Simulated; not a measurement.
All-electron atom: No14+ in [Hg] 5f7 6p1 (the NIST ground configuration). Calculated with a radial shooting solver on a logarithmic mesh with Libxc functionals: non-relativistic Kohn-Sham, LDA (Slater exchange, Perdew-Wang correlation), spin-unpolarised, spherical densities, point nucleus; relativity is left out, which matters for an element this heavy.

Normalised radial functions P(r) = r R(r), r in bohr:

```
   r/bohr * 5p, o 6p (the largest magnitude, 1.51, reaches the edge; | marks zero, & curves that meet)
 0.001773                             &
 0.002048                             &
 0.002365                             &
 0.002731                             &
 0.003154                             &
 0.003613                             o*
 0.004173                             o*
 0.004819                             o*
 0.005566                             |&
 0.006428                             |o*
 0.007364                             |o*
 0.008505                             |o*
 0.009822                             | o*
  0.01134                             | o *
   0.0131                             | o *
  0.01501                             |  o *
  0.01733                             |  o  *
  0.02002                             |   o  *
  0.02312                             |   o   *
   0.0267                             |   o   *
  0.03059                             |   o   *
  0.03533                             |   o   *
   0.0408                             |  o   *
  0.04712                             | o  *
  0.05441                             |o*
  0.06284                           *o|
    0.072                        * o  |
  0.08315                    *   o    |
  0.09603                  *    o     |
   0.1109                  *    o     |
   0.1281                    *   o    |
   0.1467                         * o |
   0.1695                             | &
   0.1957                             |    o   *
    0.226                             |       o      *
    0.261                             |       o       *
   0.2991                             |     o      *
   0.3454                             |o   *
   0.3989                       *o    |
   0.4606             *     o         |
    0.532     *           o           |
   0.6095  *                o         |
   0.7039    *                    o   |
   0.8129         *                   |   o
   0.9388               *             |           o
    1.084                     *       |                 o
    1.252                         *   |                   o
    1.435                           * |                 o
    1.657                            *|             o
    1.913                             *        o
     2.21                             *   o
    2.552                             * o
    2.924                             *o
    3.377                             &
      3.9                             &
```

5p: eigenvalue -529.15 eV, 3 radial nodes at r = 0.0588, 0.162, 0.370 bohr, <r> = 0.651 bohr, 90 % of the charge inside 0.918 bohr. 6p: eigenvalue -234.40 eV, 4 radial nodes at r = 0.0586, 0.160, 0.354, 0.755 bohr, <r> = 1.27 bohr, 90 % of the charge inside 1.76 bohr.

The calculation behind this took 0.13 s of wall time on one thread (processor not recorded).
